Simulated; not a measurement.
An input meant for Cr(CH)F3 (CHCrF₃) (charge 0, singlet).

```yaml
crystal:
  periodic: [false, false, false]
  atoms:
    - {symbol: Cr, position_ang: [-0.006485, -0.001669, -0.489846]}
    - {symbol: C, position_ang: [0.014196, 0.003694, 1.082839]}
    - {symbol: H, position_ang: [0.028803, 0.007422, 2.180425]}
    - {symbol: F, position_ang: [1.631357, 0.002175, -0.946043]}
    - {symbol: F, position_ang: [-0.838615, 1.417656, -0.918490]}
    - {symbol: F, position_ang: [-0.829265, -1.429288, -0.908895]}
basis:
  gaussian: {orbitals: pcseg-2}
magnetization: {spin_polarized: true, initial_magnetization: 4}
hamiltonian: {xc: {name: BHLYP}, dispersion: d3bjatm}
scf: {lower_state_search: light}
output: {forces: true}
```

```sh
$ dft run in.yaml --threads 4 --pin off --events-out ev --progress --plain --max-ram 3916MiB
```

Shortened log:

```
Functional definition: BHLYP
1321 factors; their error is unknown
mean field evaluation 1: about -37616.5992 eV, gradient 3.4e1 eV
mean field evaluation 2: about -37614.7194 eV, gradient 4.7e1 eV
mean field evaluation 4: about -37620.7058 eV, gradient 3.9e0 eV
mean field evaluation 8: about -37620.9681 eV, gradient 3.2e-1 eV
mean field evaluation 16: about -37621.3205 eV, gradient 2.6e-3 eV
mean field evaluation 32: about -37621.1934 eV, gradient 2.2e0 eV
mean field -37621.32048588 eV, -1382.5580272093 hartree, gradient 9.5e-6 eV, S^2 6.018175; 4 other end points of the search recorded, 0 dependent functions left out
reference -37621.32064383 eV, -1382.5580330136 hartree; 31, 27 occupied and 159, 163 virtual orbitals, 1321 factors
Total energy: -37621.48648842 eV, -1382.5641276899 hartree
Atom 0 at    -0.006485    -0.001669    -0.489846 Å, force    -0.175785    -0.045562   -13.351110 eV/Å
Atom 1 at     0.014196     0.003694     1.082839 Å, force     0.204864     0.053178    15.590536 eV/Å
Atom 2 at     0.028803     0.007422     2.180425 Å, force    -0.011820    -0.003051    -0.895764 eV/Å
Atom 3 at     1.631357     0.002175    -0.946043 Å, force     1.014721     0.001771    -0.461416 eV/Å
Atom 4 at    -0.838615     1.417656    -0.918490 Å, force    -0.518905     0.880640    -0.444098 eV/Å
Atom 5 at    -0.829265    -1.429288    -0.908895 Å, force    -0.513075    -0.886976    -0.438148 eV/Å
Dipole moment:     0.009164     0.002374     0.696274 e Å
```

In this input the spin is set far too high (4 unpaired electrons typed, 0 in the singlet as meant). The run converged. The result belongs to that input, not to the species as meant.

A run of the calculation behind this (6 atoms in its input) needed 32 s (wall time) on 4 threads of Intel Xeon at 2.5 GHz. The host was shared with other jobs. The program was a development build.
